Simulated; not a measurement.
Computed with an electronic-structure code on PBE0-D4/def2-TZVP structures; ΔE is electronic, products minus reactants. CBS: MP2 limit from def2 TZ/QZ plus the TZ coupled-cluster correction, frozen cores. DFT in def2-TZVPP. B3LYP here is the variant with VWN-RPA as its local correlation; programs differ in this. HSE06 is defined as in plane-wave codes. One conformer a species, not always the lowest.

Reaction (isomerisation): `C=C(C)C(C)(C)C` → `CC(C)=CC(C)C`

| level | ΔE (kJ/mol) | difference from CCSD(T)/CBS |
| --- | --- | --- |
| LDA (SPW92) | -6.3 | -3.6 |
| revPBE-D4 | -8.1 | -5.4 |
| BLYP-D4 | -11.2 | -8.5 |
| r2SCAN-D4 | -9.1 | -6.4 |
| B97M-V | -8.5 | -5.8 |
| PBE0-D4 | -11.3 | -8.6 |
| B3LYP-D4 | -11.3 | -8.6 |
| r2SCANh-D4 | -9.0 | -6.3 |
| r2SCAN0-D4 | -8.8 | -6.1 |
| HSE06-D4 | -12.0 | -9.3 |
| CAM-B3LYP-D4 | -10.3 | -7.6 |
| ωB97M-V | -4.6 | -1.9 |
| B2PLYP | -12.9 | -10.2 |
| PBE | -18.8 | -16.1 |
| revPBE | -25.5 | -22.8 |
| BLYP | -24.6 | -21.9 |
| r2SCAN | -10.5 | -7.8 |
| B3LYP | -21.1 | -18.4 |
| r2SCANh | -10.5 | -7.8 |
| r2SCAN0 | -10.4 | -7.7 |
| HSE06 | -16.8 | -14.1 |
| BHLYP | -17.3 | -14.6 |
| CAM-B3LYP | -15.5 | -12.8 |
| LC-ωPBE | -12.7 | -10.0 |
| RPA@PBE/def2-TZVPP | -1.6 | 1.1 |
| HF/def2-SVP | -21.3 | -18.6 |
| MP2/def2-SVP | -4.0 | -1.3 |
| CCSD/def2-SVP | -7.2 | -4.5 |
| CCSD(T)/def2-SVP | -5.0 | -2.3 |
| HF/def2-TZVPP | -20.7 | -18.0 |
| MP2/def2-TZVPP | -0.5 | 2.2 |
| SCS-MP2/def2-TZVPP | -4.1 | -1.4 |
| CCSD/def2-TZVPP | -5.3 | -2.6 |
| CCSD(T)/def2-TZVPP | -2.6 | 0.1 |
| HF/def2-QZVPP | -20.8 | -18.1 |
| MP2/def2-QZVPP | -0.6 | 2.1 |
| SCS-MP2/def2-QZVPP | -4.4 | -1.7 |
| HF/CBS(def2) | -20.8 | -18.1 |
| MP2/CBS(def2) | -0.5 | 2.2 |
| CCSD/CBS(def2) | -5.3 | -2.6 |
| CCSD(T)/CBS | -2.7 | 0 |

Largest T1 diagnostic among the species: 0.009.

Leaving LDA and LC-ωPBE aside and taking each functional with its dispersion term where it has one, the values spread over 8.3 kJ/mol, from B2PLYP to ωB97M-V. LDA lies +12.5 kJ/mol from PBE without D4. The D4 term adds +9.8 kJ/mol with B3LYP and +5.2 kJ/mol with PBE0; it sums over pairs of atoms, weighted by their polarisabilities, and B3LYP, whose exchange is more repulsive, gets the larger term. From BLYP to BHLYP (50 % exact exchange), in def2-TZVPP and without D4, ΔE moves by +7.3 kJ/mol.

CCSD(T)/CBS has its own doubt, a few kJ/mol and more with outer-core shells, so smaller differences from it don't rank the levels.

Wall-clock times of runs on species here (21 atoms): PBE-D4/def2-TZVPP single point (2 runs), 4.4 to 5.5 s each; revPBE-D4/def2-TZVPP single point (2 runs), 2.9 to 9 s each; B97M-V/def2-TZVPP single point (2 runs), 4.4 to 8.5 s each; CAM-B3LYP-D4/def2-TZVPP single point (2 runs), 2.9 to 12 s each; wB97M-V/def2-TZVPP single point (2 runs), 5.5 to 16 s each; CCSD(T)/def2-TZVPP single point (2 runs), 24 to 25 s each. They ran on one NVIDIA H100 GPU, with 2 threads of AMD EPYC 7R13. The hosts and some GPUs were shared with other jobs. The program was a development build.
